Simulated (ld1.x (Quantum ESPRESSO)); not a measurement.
P (Z = 15): RRKJ pseudisation with PW91, scalar-relativistic reference atom.

P (Z = 15), norm-conserving RRKJ (Kleinman–Bylander form), made with ld1.x (Quantum ESPRESSO) 7.5 (PW91, scalar-relativistic). Core [Ne], reference 3s1.75 3p3.25. Waves: 3s (bound): rc 1.25 bohr; 3p (bound): rc 2.00 bohr. Local part: the p channel. Core correction: Bessel-smoothed model core inside 0.65 bohr.

All-electron outer shells of the reference configuration (PW91, scalar-relativistic, ld1.x):

```csv
shell,level (eV),outermost node (bohr),outermost maximum (bohr)
2s,-174.45,0.14,0.42
2p,-125.06,–,0.36
3s,-14.20,0.65,1.58
3p,-5.69,0.64,1.83
```

(1) Is a potential produced?

Answers

(1) No. ld1.x (Quantum ESPRESSO) 7.5 stopped with "compute_chi: n is too large": the Bessel-function wave could not be built (negative determinant in compute_phi), and the routine for χ then failed on it.

Run time: the calculation behind this lasted 0.06 s of wall time on one thread (processor not recorded).
